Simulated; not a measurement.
Harmonic frequencies (cm⁻¹) at PBE0-D4/def2-TZVP from the program: 73, 78, 78, 120, 120, 137, 138, 138, 351, 519, 547, 547, 689, 725, 725, 790, 794, 794, 1222, 1222, 1230, 1442, 1448, 1448, 1451, 1452, 1459, 3066, 3066, 3066, 3160, 3160, 3160, 3170, 3170, 3170.

(1) Which molecule is it?
A. `C[S][SnH]([F])[Cl]`
B. `[CH3][Sn]([CH3])([CH3])[Cl]`
C. `C[Se][SnH3]`
D. `CC[O][Sn]([CH3])([Cl])[Cl]`

Answers

(1) B.

Wall times of runs on species here: PBE0-D4/def2-TZVP vibrational analysis (4 runs), 1.9 to 2.7 min each. They ran on 2 to 4 threads of AMD EPYC 7R13 or Arm Neoverse V1 (where recorded), plus one NVIDIA H100 GPU for 2 of the runs. Some shared hosts and GPUs; development build.
